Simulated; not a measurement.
Molecule: YO (charge 0, doublet). SMILES: [O]=[Y]

Atoms: Y1, O2. Bonds: Y1-O2.

Optimised bond lengths (Å) and angles (degrees) at several levels: PBE/def2-TZVP with the program; r2SCAN/def2-TZVP with the program; PBE0/def2-TZVP with the program; wB97X-V/def2-TZVP with the program; MP2/def2-TZVP with the program (frozen core: O 1s and the Y 4s and 4p semicore shells are not correlated).

```
coordinate  PBE/def2-TZVP  r2SCAN/def2-TZVP  PBE0/def2-TZVP  wB97X-V/def2-TZVP  MP2/def2-TZVP
----------  -------------  ----------------  --------------  -----------------  -------------
Y1-O2                 [?]             1.798           1.786              1.786          1.826
```

### Question
Some entries are withheld; supply them.

### Answer

- Y1-O2, PBE/def2-TZVP: 1.805
